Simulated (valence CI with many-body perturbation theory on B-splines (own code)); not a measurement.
## Fm LXII: input, log and results

Calculated by configuration interaction combined with many-body perturbation theory (CI+MBPT): three valence electrons over a frozen Dirac-Fock core [Kr], radial functions for each j: 9 s, 9 p, 10 d, 8 f, 5 g, 3 h, 1 i, with the one-electron correlation potential Σ1 (screened to all orders), the two-electron term Σ2, the three-electron term Σ3, Breit, model QED; selected single and double excitations, second order for the rest (own B-spline code, finite nucleus).

Command, and the settings that its task file holds:

```sh
python run_cv.py task.json out
```

```
atom Fm  Z=100  mass_number=257  rms_radius_fm=5.8852
core [Kr]
valence 4d3
avg = 1
basis = L
breit = 1
cap = 40000
capref = 1200
cscale = 1
de = 0.0
dress = 0
eps = 2e-08
h = 0.27
hh = 1
l2 = 3
lcore = 6
maxit = 60
n2 = 5
natural = 1
nlev = 60
nno = [6, 6, 7, 6, 4, 3, 1]
nroot = 26
nsp = [3, 3, 3, 2, 1, 0, 0]
pt2 = 1
qed = 1
rpa = 1
s1 = 1
s2 = 1
s3 = 1
screen = 1
tol = 2e-05
```

**Question.** Roughly how long does this run take on one core of Arm Neoverse N1, and how much memory?

**Answer.** 99 s on 1 thread of Arm Neoverse N1, with other jobs on the host, peak memory 0.6 GiB.

Log. The first blocks belong to the next ion, which gives the ionisation energy. Fields: 2J, parity (1 odd), roots, reference size, generating configurations, candidates as configurations/state functions, variational space P, stored matrix elements, Davidson steps; e2 is the range of second-order energies in hartree. The first line gives the box (bohr), its intervals, the orbitals and the steps of their self-consistent field. Window is the range of levels sought, series limit the energy at which the first omitted orbital would enter, core excitation an estimate of the first excitation out of the core, left out the lowest levels not solved, and shifts from estimates the range by which levels moved from their first estimate, all in cm⁻¹.

```
rmax 2.4 intervals 56 orbitals 81 references ['4d3', '4d2 4f', '4d 4f2', '4f3', '4d2 5s'] scf 2 t 1.9
2J=4 par=0 roots 2 ref 43 generators 2 cand 1141/1141 P 778/778 nnz 0 it 0
2J=4 par=0 roots 2 ref 43 generators 3 cand 406/406 P 976/976 nnz 0 it 0
   second order: generators 6 cand 208/208 e2 -0.00000 -0.00000
2J=0 par=0 roots 2 ref 13 generators 3 cand 348/348 P 319/319 nnz 0 it 0
2J=0 par=0 roots 2 ref 13 generators 4 cand 42/42 P 340/340 nnz 0 it 0
   second order: generators 6 cand 21/21 e2 -0.00000 -0.00000
reference levels 697, estimated 19, window 1687013 1/cm; series limit 20299964, core excitation 2108766
2J=3 par=0 roots 5 ref 66 generators 6 cand 3609/8986 P 1865/4982 nnz 6.5e+06 it 4
2J=3 par=0 roots 5 ref 66 generators 10 cand 4140/10423 P 2453/6508 nnz 1e+07 it 4
   second order: generators 10 cand 3552/8897 e2 -0.00001 -0.00001
2J=5 par=0 roots 5 ref 80 generators 4 cand 4032/12172 P 1929/6081 nnz 9.8e+06 it 4
2J=5 par=0 roots 5 ref 80 generators 8 cand 4380/13572 P 2510/7850 nnz 1.5e+07 it 4
   second order: generators 9 cand 3799/11803 e2 -0.00002 -0.00001
2J=9 par=0 roots 3 ref 66 generators 3 cand 2110/6098 P 1703/5330 nnz 7.9e+06 it 4
2J=9 par=0 roots 3 ref 66 generators 7 cand 4239/13835 P 2155/6775 nnz 1.2e+07 it 4
   second order: generators 9 cand 3787/12390 e2 -0.00001 -0.00001
2J=7 par=0 roots 3 ref 77 generators 2 cand 2415/7100 P 1780/5695 nnz 8.7e+06 it 4
2J=7 par=0 roots 3 ref 77 generators 6 cand 4493/15047 P 2317/7426 nnz 1.4e+07 it 5
   second order: generators 7 cand 3956/13316 e2 -0.00002 -0.00001
2J=1 par=0 roots 2 ref 37 generators 2 cand 1534/2423 P 1525/2513 nnz 1.7e+06 it 3
2J=1 par=0 roots 2 ref 37 generators 6 cand 3633/5958 P 2052/3393 nnz 2.9e+06 it 4
   second order: generators 7 cand 3106/5078 e2 -0.00001 -0.00001
2J=11 par=0 roots 1 ref 44 generators 1 cand 1706/4586 P 1199/3450 nnz 3.7e+06 it 4
2J=11 par=0 roots 1 ref 44 generators 2 cand 4057/12352 P 1614/4711 nnz 6.3e+06 it 4
   second order: generators 4 cand 3642/11091 e2 -0.00001 -0.00001
left out: unestimated 3128186, estimated none, shifts from estimates -12 to 5
operators 5.7
```

The Davidson iterations converged.

No measured spectrum was set against this ion. As an estimate, large intervals hold to a few tenths of a per cent, small ones and those within an open d or f shell to about a per cent. The list stops below the first excitations out of the core. Only levels of the ground parity were solved; by the run's estimate the other parity begins above the list, which can be wrong where configurations are misplaced.

- Valence energy: -458.7011 hartree
- Ionisation energy: 4071.8 eV (NIST: 4070 ± 12 eV (theoretical))
- Reference configurations for the orbitals: 4d3, 4d2 4f, 4d 4f2, 4f3, 4d2 5s
- Radial orbitals: 81
- Box radius: 2.409 bohr
- Largest variational space: 7850
- Lowest levels: (4d3/2^3) J=3/2 0.00, (4d3/2^2 4d5/2) J=5/2 [a] 85.18, (4d3/2^2 4d5/2) J=3/2 88.38, (4d3/2^2 4d5/2) J=9/2 91.37, (4d3/2^2 4d5/2) J=7/2 91.71, (4d3/2^2 4d5/2) J=1/2 91.78, (4d3/2^2 4d5/2) J=5/2 [b] 106.26, (4d3/2 4d5/2^2) J=7/2 [a] 175.51, (4d3/2 4d5/2^2) J=9/2 178.82, (4d3/2 4d5/2^2) J=3/2 [a] 181.29, (4d3/2 4d5/2^2) J=1/2 183.17, (4d3/2 4d5/2^2) J=5/2 [a] 183.23, (4d3/2 4d5/2^2) J=11/2 184.41, (4d3/2 4d5/2^2) J=7/2 [b] 189.34 eV

Levels are named by their leading jj configuration (3d3/2^4 stands for four electrons in 3d with j = 3/2), which in mixed levels can hold well under half, so a name can repeat and another be missing. Letters in brackets count levels of one name in rising energy.
